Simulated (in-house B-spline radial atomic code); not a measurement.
A run on an ion of nuclear charge 60 with 60.4 electrons that did not converge. Method: scalar-relativistic (X2C) BLYP, spin-polarised, spherical fractional occupations, Fermi nucleus of rms radius 4.9123 fm; computed with an all-electron radial atomic-structure program (B-spline basis).

Command:
```bash
python run_scf.py task.json out
```
Settings (nuclear radius in fm, mass in u):
```
Z                60
configuration    [Xe] 4f4.4 6s2
hamiltonian      x2c
method           b88,lyp
spin_polarised   True
nucleus          fermi
rms_radius       4.9123
atomic_mass      141.90773
speed_of_light   137.035999084
```

First and last ten iterations of the last attempt (damped for 15 steps, keeping 80 % of the old Fock matrix, then DIIS):
```
 iter        energy (Eh)    residual
    1       -9610.453720    5.12e-01
    2       -9608.303622    6.90e-01
    3       -9616.405527    4.37e-01
    4       -9620.484522    2.54e-01
    5       -9622.397774    1.49e-01
    6       -9623.229367    9.12e-02
    7       -9623.563692    5.44e-02
    8       -9623.689718    3.03e-02
    9       -9623.736714    2.12e-02
   10       -9623.755826    1.54e-02
  111       -9616.602388    2.19e-01
  112       -9616.600601    2.19e-01
  113       -9616.600979    2.19e-01
  114       -9616.605737    2.19e-01
  115       -9623.750347    1.65e-02
  116       -9623.749096    1.70e-02
  117       -9616.622353    2.19e-01
  118       -9616.613120    2.19e-01
  119       -9616.625592    2.19e-01
  120       -9616.628056    2.19e-01
 not converged after 120 iterations
```

The smallest residual met was 7.7e-03; the threshold is about 6e-07. No energy from this run should be used. The likely cause: this method binds the added charge weakly or not at all at the basis-set limit, so charge moves back and forth between the atom and the box. Time taken, with all properties: 1.3 s on 1 thread of AMD EPYC 9R45 (shared host).
